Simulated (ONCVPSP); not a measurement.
# Plane-wave convergence, ONCV potential for erbium

* Element: Er
* Generator: ONCVPSP 4.0.1
* Type: optimised norm-conserving Vanderbilt (ONCV)
* Functional: PBE
* Relativity: scalar-relativistic
* Frozen core: [Kr] 4d10
* Valence charge: 22
* Reference configuration: 4f12 5s2 5p6 6s2
* Partial waves: 5s+6s: rc 2.25 bohr, ncon 4, nbas 8, qcut 5.2 1/bohr, 2 projectors; 5p: rc 1.50 bohr, ncon 5, nbas 8, qcut 5.1 1/bohr, 1 projector; d scattering state at 0.03 Ha: rc 1.80 bohr, ncon 4, nbas 7, qcut 5.8 1/bohr, 3 projectors, debl 1 Ha; 4f: rc 0.90 bohr, ncon 3, nbas 7, qcut 18.3 1/bohr, 2 projectors, debl 1.2 Ha
* Local potential: polynomial inside 0.70 bohr (lpopt 5, dvloc0 2 Ha)
* Core correction: Teter function, fcfact 3, rcfact 1.15

In the d channel the program set the typed energies aside and used 0.050, 1.050, 2.050 Ha.

**Question.** For each optimised wave give the share of its norm inside rc, the residual kinetic energy above qcut (Ha) and the cutoffs (Ha) for errors of 10, 1, 0.1 and 0.01 mHa per electron.

**Answer.**

```
         wave  norm inside rc  residual KE  10 mHa  1 mHa  0.1 mHa     0.01 mHa
           5s           0.976      4.1e-06     3.5    8.3     10.8         12.9
           6s           0.076      8.0e-06     2.6    7.7     10.8         13.8
           5p           0.557      1.8e-02    16.2   68.9     84.8         94.5
d projector 1           0.324      7.3e-06     7.1    9.8     12.0         14.7
d projector 2           0.210      1.1e-05     8.0   10.7     12.9         24.6
d projector 3           0.116      1.3e-04     8.4   11.5     24.6         64.6
           4f           0.679      7.9e-05   126.5  143.9    161.4  not reached
f projector 2           0.049      2.2e-06   107.2  129.8    146.2        159.6
```

The occupied waves need 144 Ha and 161 Ha for 1 and 0.1 mHa. Note: ghosts flagged at negative energy: s at -452.3 eV, p at -237.5 eV; GHOST(+) flagged for d at 160.4 eV. A true bound ghost makes a file unfit for plane-wave use. Tests left out (the all-electron energies of this program are off by 10 to 40 meV for near-neutral 4f atoms).

The ONCVPSP run behind this needed 6.2 s of wall time on one thread (processor not recorded).
